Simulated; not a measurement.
Reactions of CH₄AlFGe, SMILES `[F][Al]1[CH2][GeH2]1`.

Gas-phase electronic energies from the program, PBE0-D4/def2-TZVP geometries. CCSD(T)/CBS is the MP2 limit (def2-TZVPP, def2-QZVPP) plus CCSD(T) − MP2 in def2-TZVPP, frozen cores. This one scheme is used for every species, atoms too. Open shells (•) are unrestricted, without spin–orbit coupling. Spin–orbit coupling would lower the free atoms: a little for Al, C, F; clearly for Ge. def2 core potentials past Kr. Bonds to Ge, I are less sure, by a few kJ/mol each and by 10 to 20 or more in all where they break to atoms, as the def2 sets lack core-valence functions. Scalar relativity is left out up to krypton. Each species was taken in one conformer, which may not be the lowest.

(1) Order these by ΔE at CCSD(T)/CBS, lowest first. (Estimate.)
A. `[F][Al]1[CH2][GeH2]1` → `F[CH]1[AlH][GeH2]1`
B. `[F][Al]1[CH2][GeH2]1` + `C[SiH](I)CF` → `[I][Al]1[CH2][GeH2]1` + `C[SiH](F)CF`
C. `[F][Al]1[CH2][GeH2]1` + HI → `[I][Al]1[CH2][GeH2]1` + H–F
D. `[F][Al]1[CH2][GeH2]1` → Al• + C• + F• + Ge• + 4 H•

Largest T1 diagnostic: 0.018, for Al•.

## Answers

(1) B (-23.1 kJ/mol), C (+14.9 kJ/mol), A (+305.2 kJ/mol), D (+2600.7 kJ/mol).

Wall-clock times of runs on species here (2 to 8 atoms): CCSD(T)/def2-QZVPP single point (2 runs), 0.75 to 2.6 s each on 2 threads; PBE0-D4/def2-TZVP vibrational analysis (5 runs), 1.2 s to 2.8 min each on 2 to 4 threads. They ran on Arm Neoverse V1 or Intel Xeon Platinum 8581C (where recorded). Some hosts were shared, so the times are rough. The program was a development build.
